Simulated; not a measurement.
A nudged elastic band was laid between two geometries of C2H3BO (7 atoms, charge 0, multiplicity 1).

Method: RKS PBE0-D4/6-31G.

| Property | Result |
| --- | --- |
| movable images | 5 |
| climbing image | yes |
| spring | 5.0 eV/Å² |
| optimiser | quadratic models (default) |
| start path | IDPP |
| force threshold | 0.05 eV/Å |
| iteration limit | 60 |
| end points | relaxed |

Image 0:

```xyz
7
Properties=species:S:1:pos:R:3
O -1.179 1.386 -0.430
C -0.291 0.831 0.423
B 0.410 -0.427 0.209
C 1.023 -1.586 -0.041
H -1.309 0.841 -1.232
H -0.179 1.471 1.295
H 1.524 -2.516 -0.224
```

Image 6:

```xyz
7
Properties=species:S:1:pos:R:3
O -1.193 1.012 -0.857
C -0.341 0.635 0.127
B 0.439 -0.588 0.079
C 1.209 -1.678 0.164
H -1.650 1.857 -0.689
H -0.279 1.323 0.974
H 1.815 -2.561 0.203
```

Q: Which bonds break or form, and what moves?

A: No bond is made or broken. The dihedral H5–O1–C2–B3 goes from 0 to 180°.

Q: Give the energies along the band, and the barrier.

A: It converged. The highest image is number 3 of 0 to 6, 0.70 eV above the first end and 0.45 eV above the last; the last end lies 0.26 eV above the first. A vibrational analysis at the climbing image gives one clearly imaginary mode, 765i cm⁻¹: a first-order saddle point. Limits of this set-up: no polarisation functions.

```tsv
image	path coordinate (Å)	energy (eV)	dihedral H5–O1–C2–B3 (°)
0	0.00	0.00	0
1	0.39	0.04	7
2	0.78	0.40	49
3	1.16	0.70	95
4	1.53	0.50	133
5	1.90	0.30	165
6	2.26	0.26	180
```

Q: What is the geometry of the highest image?

A: 
```xyz
7
Properties=species:S:1:pos:R:3
O -0.873 1.408 -0.791
C -0.387 0.695 0.281
B 0.494 -0.447 0.167
C 1.283 -1.535 0.134
H -1.751 1.164 -1.134
H -0.670 1.122 1.248
H 1.904 -2.408 0.094
```

Q: What are the harmonic wavenumbers there?

A: 765i, 171, 208, 524, 555, 820, 889, 912, 1009, 1276, 1405, 1892, 3130, 3437, 3713 cm⁻¹.

The band took 7 iterations and of the order of 50 core-seconds.

The run took 51 s on 1 thread of Arm Neoverse V1 (shared host), peak memory 0.2 GiB.
